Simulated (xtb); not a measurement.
xtb input:

```bash
xtb mol.xyz --gfn 1 --opt tight --chrg 0 --uhf 3
```
mol.xyz:
```
5

Ta     0.00000000     0.00000000     0.00000000
O     -0.00000000    -0.00000000    -1.90186068
H     -0.00000000    -0.00000000    -2.85548913
O      0.00000000     0.00000000     1.90186068
H      0.00000000     0.00000000     2.85548913
```

Problem. Predict the final energy.

Solution. -12.39034 Eh (GFN1-xTB).
